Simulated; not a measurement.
## Interaction energy ladder

The pair of CH₂O (SMILES C=O, atoms 1–4) and SiH₃Cl (SMILES [SiH3]Cl, atoms 5–9), both closed shells, in one local arrangement (a lower one may exist), relaxed at PBE0-D4/def2-TZVP:

| atom | x (Å) | y (Å) | z (Å) |
| --- | --- | --- | --- |
| C1 | -0.2682 | 0.0292 | -2.0021 |
| O2 | 0.5734 | 0.4129 | -1.2398 |
| H3 | -0.1681 | 0.1762 | -3.0929 |
| H4 | -1.1803 | -0.4880 | -1.6491 |
| Si5 | 0.2397 | 0.0049 | 1.4312 |
| Cl6 | -0.0729 | -0.3369 | 3.4528 |
| H7 | 0.3256 | 1.4699 | 1.2673 |
| H8 | -0.9423 | -0.5746 | 0.7508 |
| H9 | 1.4931 | -0.6935 | 1.0820 |

Computed with an electronic-structure code (basis: def2-TZVPPD, with def2-QZVPPD for the basis limit); correlated methods freeze the cores. B3LYP uses VWN-RPA correlation. Extrapolation: Hartree–Fock as exp(−7.88 √X), correlation as X^−2.97. Interaction energies count from these two fragments, frozen as in the pair, with the counterpoise correction; negative means bound.

Problem. What is the interaction energy by CCSD(T) at an estimated basis limit (MP2 extrapolated from triple and quadruple zeta, plus CCSD(T) − MP2 in triple zeta)? (An estimate is asked for; the value comes from the calculation.)

Solution. By the calculation: -4.43 kcal/mol. Hartree–Fock alone gives -1.18 kcal/mol at the basis limit. It counts from the two fragments frozen as in the pair.

The same quantity by other methods in triple zeta, and each one's difference from that estimate:
| method | E_int (kcal/mol) | difference |
| --- | --- | --- |
| PBE-D4 | -4.52 | -0.09 |
| revPBE-D4 | -3.89 | 0.54 |
| BLYP-D4 | -3.79 | 0.64 |
| r2SCAN-D4 | -4.55 | -0.13 |
| B97M-V | -4.52 | -0.10 |
| PBE0-D4 | -4.47 | -0.05 |
| B3LYP-D4 | -4.09 | 0.33 |
| HSE06-D4 | -4.42 | 0.01 |
| wB97X-V | -4.40 | 0.03 |
| wB97M-V | -4.74 | -0.31 |
| B2PLYP | -3.03 | 1.39 |
| HF | -1.13 | 3.30 |
| MP2 | -3.94 | 0.49 |
| CCSD | -3.34 | 1.09 |
| CCSD(T) | -3.77 | 0.65 |
Differences are method less estimate.

Problem. Which atoms make the shortest contact between the fragments?

Solution. H4 and H8, 2.41 Å apart.

Energy to bend the free fragments (PBE0-D4 minima) into their shapes in the pair, CCSD(T)/def2-TZVPPD: CH₂O -0.08 kcal/mol; SiH₃Cl 0.44 kcal/mol. This must be added to the interaction energy to get the binding energy from relaxed fragments.

Basis-set superposition shift (counterpoise-corrected less uncorrected): CCSD(T) 0.73; MP2 0.72; HF 0.11; PBE0-D4 0.12; wB97M-V 0.11 kcal/mol.

No T1 diagnostic of these runs exceeds 0.017.

For scale, one of the runs: CCSD(T)/def2-TZVPPD, 261 basis functions, launched by `dft run in.yaml --threads 4 --pin off --events-out ev --progress --plain --max-ram 9574MiB`. Hardware: 4 CPU threads of an Intel Xeon 6975P-C, shared host. Wall time 33 s; peak host memory 6.3 GiB.
